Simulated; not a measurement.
**One reagent, a row of partners**

Four-centre ligand exchange: AsH₃ meets different compounds of Si. Each row is one chosen step, not always the lowest open to these reactants.

Gas-phase electronic energies, without zero-point energy, by CCSD(T) at an estimated basis limit (MP2 extrapolated from triple and quadruple zeta, plus CCSD(T) − MP2 in triple zeta); the program, def2-TZVPP and QZVPP, frozen cores, on PBE0-D4/def2-TZVP structures. Extrapolation: Hartree–Fock as exp(−7.88 √X), correlation as X^−2.97. All energies, in kcal/mol, count from the separated reactants, without counterpoise correction; the start and end structures are the complexes reached by relaxing down from the saddle, and deeper ones may exist. Brackets give SMILES, or, where every atom is bracketed, only which atoms are joined. Steps whose reference was doubtful or whose search ended elsewhere are left out.

| reactants | products | broken | formed | start structure | saddle | end structure |
| --- | --- | --- | --- | --- | --- | --- |
| C₂H₈Si (C[SiH2]C) + AsH₃ | C₂H₉AsSi ([CH3][SiH]([CH3])[AsH2]) + H₂ | As–H, H–Si | As–Si, H–H | -1.83 | 59.42 | -4.24 |
| CH₆OSi ([CH3][O][SiH3]) + AsH₃ | CH₇AsOSi ([CH3][O][SiH2][AsH2]) + H₂ | As–H, H–Si | As–Si, H–H | -1.75 | 56.42 | -4.16 |
| Si₂H₆ ([SiH3][SiH3]) + AsH₃ | Si₂AsH₇ ([SiH3][SiH2][AsH2]) + H₂ | As–H, H–Si | As–Si, H–H | -1.31 | 58.71 | -4.03 |
| CH₆Si ([CH3][SiH3]) + AsH₃ | CH₇AsSi ([CH3][SiH2][AsH2]) + H₂ | As–H, H–Si | As–Si, H–H | -1.77 | ? | -3.62 |

(1) What is the height of the saddle for CH₆Si ([CH3][SiH3]) + AsH₃? (Judge from chemistry; the value comes from the calculation.)

No T1 diagnostic of these runs exceeds 0.013. The filled d shells of As are correlated in sets not built for that, so values that involve them are less sure.

For scale, one of the runs: CCSD(T)/def2-TZVPP, 306 basis functions, launched by `dft run in.yaml --threads 8 --pin off --events-out ev --progress --plain --max-ram 19148MiB`. The run took 4.6 min on 8 CPU threads of an Intel Xeon (shared host), with 10 GiB of host memory at its peak.

Answers

(1) Computed: 59.56 kcal/mol relative to the separated reactants, the highest of the series; above its start structure the barrier is 59.56 − (-1.77) ≈ 61.32 kcal/mol.
